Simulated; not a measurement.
Two isomers of C3H6BCl: A = `C=CB(C)Cl`, B = `CB/C=C/Cl`.

Gas-phase electronic energies from the program, PBE0-D4/def2-TZVP geometries. CBS: MP2 limit from def2 TZ/QZ plus the TZ coupled-cluster correction, frozen cores. Functionals use def2-TZVPP. B3LYP here is the variant with VWN-RPA as its local correlation; programs differ in this. Each species was taken in one conformer, which may not be the lowest.

A:

Z-matrix (Å, degrees):
```
C
B 1 1.557
H 1 1.099 2 107.7
H 1 1.092 2 112.9 3 -117.6
H 1 1.091 2 113.2 3 117.0
C 2 1.547 1 123.3 3 95.1
Cl 2 1.772 1 117.9 3 -83.0
C 6 1.334 2 124.6 1 -179.2
H 6 1.090 2 117.7 1 1.1
H 8 1.086 6 120.9 2 0.2
H 8 1.086 6 122.3 2 -179.7
```

B:

Z-matrix (Å, degrees):
```
C
B 1 1.560
H 1 1.091 2 117.2
H 1 1.097 2 109.1 3 123.3
H 1 1.097 2 109.0 3 -123.1
C 2 1.543 1 125.3 3 0.4
H 2 1.202 1 117.5 3 -179.7
C 6 1.333 2 121.2 1 -0.2
H 6 1.087 2 121.2 1 179.8
Cl 8 1.715 6 124.4 2 -180.0
H 8 1.083 6 123.5 2 0.0
```

Question: Which isomer does CCSD(T)/CBS put lower? Give the gap. (An estimate is asked.)

Answer: Computed: A, by 150.4 kJ/mol.

Question: Give E(B) − E(A) in kJ/mol with B3LYP, PBE0-D4, ωB97M-V, CCSD(T)/def2-TZVPP, B2PLYP, B3LYP-D4, MP2/def2-TZVPP. (An estimate is asked.)

Answer: the program gave: B3LYP 141.7, PBE0-D4 144.6, ωB97M-V 149.4, CCSD(T)/def2-TZVPP 150.3, B2PLYP 146.1, B3LYP-D4 144.0, MP2/def2-TZVPP 151.7. None reverses the order clearly.

Largest T1 diagnostic: 0.011.

From PBE to PBE0 (25 % exact exchange), in def2-TZVPP and without D4, E(B) − E(A) moves by +6.5 kJ/mol.

Wall-clock times of runs on species here (11 atoms): PBE0-D4/def2-TZVPP single point (2 runs), 2 to 2.3 s each; B97M-V/def2-TZVPP single point, 8 s; PBE0-D4/def2-TZVP relaxation (2 runs), 15 to 82 s each; PBE0-D4/def2-TZVP vibrational analysis, 2 min. They ran on 4 threads of Arm Neoverse V2 or Intel Xeon Platinum 8581C. The hosts were shared with other jobs. The program was a development build.
